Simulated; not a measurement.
Isomers of C4H8Ge, relaxed with PBE0-D4/def2-TZVP; electronic energies, one conformer each and not always the lowest. Functionals use def2-TZVPP; CBS adds triple-zeta CCSD(T) − MP2 to the MP2 limit of def2-TZVPP and def2-QZVPP.

Outer-core shells of Ge are correlated without core-valence functions. Scalar relativity is left out up to krypton. Spin–orbit coupling is left out.

Task: Order them by energy at frozen-core CCSD(T)/CBS, lowest first. (Best estimate.)
A. `[CH3][GeH2][C]1=CC1`
B. `C#CC[CH2][GeH3]`
C. `C#[C][GeH]([CH3])[CH3]`
D. `C=[CH][GeH]1[CH2][CH2]1`
E. `C=C=C[CH2][GeH3]`

Result: C (0.0 kcal/mol), D (15.9 kcal/mol), E (18.9 kcal/mol), B (20.6 kcal/mol), A (29.6 kcal/mol).

Task: How do PBE-D4, HF/CBS(def2), ωB97M-V, PBE0-D4 place them (kcal/mol, against `C#[C][GeH]([CH3])[CH3]`)? (An estimate is asked.)

Result: Computed: 
| isomer | PBE-D4 | HF/CBS(def2) | ωB97M-V | PBE0-D4 |
| --- | --- | --- | --- | --- |
| `C=C=C[CH2][GeH3]` | 10.6 | 18.0 | 16.5 | 12.6 |
| `C#CC[CH2][GeH3]` | 17.9 | 19.5 | 19.9 | 18.3 |
| `[CH3][GeH2][C]1=CC1` | 22.5 | 31.7 | 27.2 | 22.7 |
| `C=[CH][GeH]1[CH2][CH2]1` | 10.4 | 24.5 | 16.1 | 11.4 |

Wall times of runs on species here (13 atoms): PBE0-D4/def2-TZVPP single point (5 runs), 1.4 to 9 s each; PBE0-D4/def2-TZVP relaxation (5 runs), 8.1 to 50 s each. They ran on one NVIDIA H100 GPU, with 2 threads of AMD EPYC 7R13. The hosts and some GPUs were shared, so the times are rough. The program was a development build.
